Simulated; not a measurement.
Reactions of `F[Si](Cl)(Cl)S[SiH2]Cl`.

Isolated molecules relaxed with PBE0-D4/def2-TZVP; ΔE leaves out vibrations. CCSD(T)/CBS adds triple-zeta CCSD(T) − MP2 to the extrapolated MP2 energy (def2 sets, frozen cores). This one scheme is used for every species. Functionals use def2-TZVPP. B3LYP here is the variant with VWN-RPA as its local correlation; programs differ in this. Each species was taken in one conformer, which may not be the lowest.

```json
{"reaction": "`F[Si](Cl)(Cl)S[SiH2]Cl` + trichlorosilane → `F[Si](Cl)(Cl)Cl` + `Cl[SiH2]S[SiH](Cl)Cl`", "CCSD/CBS(def2) (kcal/mol)": "0.6", "B3LYP-D4 (kcal/mol)": "0.5", "r2SCAN-D4 (kcal/mol)": "0.8", "B2PLYP (kcal/mol)": "0.7", "CCSD(T)/CBS(def2) (kcal/mol)": "0.6"}
{"reaction": "`F[Si](Cl)(Cl)S[SiH2]Cl` + `N=C(O)[SiH3]` → `O[SiH2]S[Si](F)(Cl)Cl` + `N=C([SiH3])Cl`", "CCSD/CBS(def2) (kcal/mol)": "3.2", "B3LYP-D4 (kcal/mol)": "2.9", "r2SCAN-D4 (kcal/mol)": "3.3", "B2PLYP (kcal/mol)": "2.5", "CCSD(T)/CBS(def2) (kcal/mol)": "2.7"}
{"reaction": "`F[Si](Cl)(Cl)S[SiH2]Cl` + `C=C[SiH2][SiH2]O` → `C=C[SiH2][SiH2]Cl` + `O[SiH2]S[Si](F)(Cl)Cl`", "CCSD/CBS(def2) (kcal/mol)": "-5.0", "B3LYP-D4 (kcal/mol)": "-5.0", "r2SCAN-D4 (kcal/mol)": "-5.5", "B2PLYP (kcal/mol)": "-5.2", "CCSD(T)/CBS(def2) (kcal/mol)": "-5.0"}
{"reaction": "`F[Si](Cl)(Cl)S[SiH2]Cl` + `BNCC` → `BN(CC)[SiH2]Cl` + `F[Si](S)(Cl)Cl`", "CCSD/CBS(def2) (kcal/mol)": "3.6", "B3LYP-D4 (kcal/mol)": "4.7", "r2SCAN-D4 (kcal/mol)": "5.5", "B2PLYP (kcal/mol)": "3.8", "CCSD(T)/CBS(def2) (kcal/mol)": "3.9"}
{"reaction": "`F[Si](Cl)(Cl)S[SiH2]Cl` + `N=C=O` → `O=C=N[Si](F)(Cl)Cl` + `S[SiH2]Cl`", "CCSD/CBS(def2) (kcal/mol)": "-9.4", "B3LYP-D4 (kcal/mol)": "-7.9", "r2SCAN-D4 (kcal/mol)": "-7.4", "B2PLYP (kcal/mol)": "-10.1", "CCSD(T)/CBS(def2) (kcal/mol)": "-8.0"}
{"reaction": "`F[Si](Cl)(Cl)S[SiH2]Cl` + `C=C[SiH](O)O` → `O[SiH](O)/C=C\\[SiH2]Cl` + `F[Si](S)(Cl)Cl`", "CCSD/CBS(def2) (kcal/mol)": "15.0", "B3LYP-D4 (kcal/mol)": "14.8", "r2SCAN-D4 (kcal/mol)": "15.1", "B2PLYP (kcal/mol)": "14.5", "CCSD(T)/CBS(def2) (kcal/mol)": "15.1"}
{"reaction": "`F[Si](Cl)(Cl)S[SiH2]Cl` + `NCF` → `FCN[SiH2]Cl` + `F[Si](S)(Cl)Cl`", "CCSD/CBS(def2) (kcal/mol)": "2.1", "B3LYP-D4 (kcal/mol)": "3.2", "r2SCAN-D4 (kcal/mol)": "3.8", "B2PLYP (kcal/mol)": "1.5", "CCSD(T)/CBS(def2) (kcal/mol)": "3.0"}
{"reaction": "`F[Si](Cl)(Cl)S[SiH2]Cl` + H₂S → `F[Si](S)(Cl)Cl` + `S[SiH2]Cl`", "CCSD/CBS(def2) (kcal/mol)": "0.9", "B3LYP-D4 (kcal/mol)": "1.7", "r2SCAN-D4 (kcal/mol)": "0.9", "B2PLYP (kcal/mol)": "-0.1", "CCSD(T)/CBS(def2) (kcal/mol)": "1.4"}
{"reaction": "`F[Si](Cl)(Cl)S[SiH2]Cl` + `CC[SiH2]O` → `O[SiH2][Si](F)(Cl)Cl` + `CCS[SiH2]Cl`", "CCSD/CBS(def2) (kcal/mol)": "27.0", "B3LYP-D4 (kcal/mol)": "25.6", "r2SCAN-D4 (kcal/mol)": "27.1", "B2PLYP (kcal/mol)": "26.1", "CCSD(T)/CBS(def2) (kcal/mol)": "27.1"}
{"reaction": "`F[Si](Cl)(Cl)S[SiH2]Cl` + CH₃OH → `CO[SiH2]Cl` + `F[Si](S)(Cl)Cl`", "CCSD/CBS(def2) (kcal/mol)": "-10.5", "B3LYP-D4 (kcal/mol)": "-9.9", "r2SCAN-D4 (kcal/mol)": "-9.5", "B2PLYP (kcal/mol)": "-11.9", "CCSD(T)/CBS(def2) (kcal/mol)": "-9.6"}
```

Largest T1 diagnostic: 0.018, for `N=C=O`.

Wall times of runs on species here (3 to 15 atoms): PBE0-D4/def2-TZVPP single point (25 runs), 0.25 to 10 s each on 2 to 4 threads, plus one NVIDIA H100 GPU for 5 of the runs; r2SCAN-D4/def2-TZVPP single point (25 runs), 0.45 to 11 s each on 2 to 4 threads, plus one NVIDIA H100 GPU for 5 of the runs; B3LYP-D4/def2-TZVPP single point (25 runs), 0.25 to 15 s each on 2 to 4 threads, plus one NVIDIA H100 GPU for 5 of the runs; CCSD(T)/def2-TZVPP single point (25 runs), 0.3 s to 4.1 min each on 2 to 4 threads, plus one NVIDIA H100 GPU for 6 of the runs; PBE0-D4/def2-TZVP relaxation (25 runs), 0.6 s to 1.9 min each on 2 to 4 threads, plus one NVIDIA H100 GPU for 5 of the runs; PBE0-D4/def2-TZVP vibrational analysis (17 runs), 2.9 s to 4.1 min each on 2 to 4 threads. They ran on various AMD EPYC, Arm Neoverse and Intel Xeon processors (where recorded). Some hosts and some GPUs were shared, so the times are rough. The program was a development build.
